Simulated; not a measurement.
Reactions of CHCl₂GeN (`N#[C][GeH]([Cl])[Cl]`).

Computed with an electronic-structure code on PBE0-D4/def2-TZVP structures; ΔE is electronic, products minus reactants. CCSD(T)/CBS adds triple-zeta CCSD(T) − MP2 to the extrapolated MP2 energy (def2 sets, frozen cores). This one scheme is used for every species. DFT in def2-TZVPP. No spin–orbit coupling; open shells (•) take unrestricted orbitals. Elements past krypton have def2 core potentials. For Br, Ge, In outer-core shells are correlated without core-valence functions, which leaves a few kJ/mol of doubt a bond. Scalar relativity is left out up to krypton. One conformer a species, not always the lowest.

```tsv
reaction	RPA@PBE/def2-TZVPP (kJ/mol)	B2PLYP (kJ/mol)	r2SCAN-D4 (kJ/mol)	PBE-D4 (kJ/mol)	CCSD(T)/CBS(def2) (kJ/mol)
`N#[C][GeH]([Cl])[Cl]` + H₂O → `[OH][GeH]([Cl])[Cl]` + `C#N`	-30	-38	-40	-34	-32
`N#[C][GeH]([Cl])[Cl]` + `[CH3][InH2]` → `[CH3][GeH]([Cl])[Cl]` + `N#[C][InH2]`	-68	-70	-71	-65	-72
`N#[C][GeH]([Cl])[Cl]` + `C=N` → `C=NC#N` + `[Cl][GeH2][Cl]`	59	42	30	25	53
`N#[C][GeH]([Cl])[Cl]` + `CNCF` → `CN(C#N)CF` + `[Cl][GeH2][Cl]`	56	48	39	35	54
`N#[C][GeH]([Cl])[Cl]` + `[CH3]`• → `N#[C][Ge]([Cl])[Cl]`• + CH₄	-98	-109	-106	-127	-97
`N#[C][GeH]([Cl])[Cl]` + H–F → `N#[C][GeH]([F])[Cl]` + HCl	6	6	8	13	15
`N#[C][GeH]([Cl])[Cl]` + HCl → `[Cl][GeH]([Cl])[Cl]` + `C#N`	-52	-64	-67	-65	-62
`N#[C][GeH]([Cl])[Cl]` + `O[SiH](F)F` → `[OH][GeH]([Cl])[Cl]` + `N#C[SiH](F)F`	58	57	55	51	59
`N#[C][GeH]([Cl])[Cl]` → `[Cl][Ge][Cl]` + `C#N`	58	40	54	32	48
`N#[C][GeH]([Cl])[Cl]` + HBr → `[Cl][GeH]([Cl])[Br]` + `C#N`	-58	-70	-74	-73	-71
```

Largest T1 diagnostic: 0.016, for `C=NC#N`.

Wall times of runs on species here (2 to 11 atoms): PBE-D4/def2-TZVPP single point (24 runs), 0.2 to 4 s each; r2SCAN-D4/def2-TZVPP single point (24 runs), 0.45 to 8 s each; PBE0-D4/def2-TZVP relaxation (24 runs), 0.65 to 45 s each; PBE0-D4/def2-TZVP vibrational analysis (24 runs), 0.8 s to 2.7 min each. They ran on 2 to 4 threads of various AMD EPYC, Arm Neoverse and Intel Xeon processors (where recorded). Some hosts were shared, and the program was a development build.
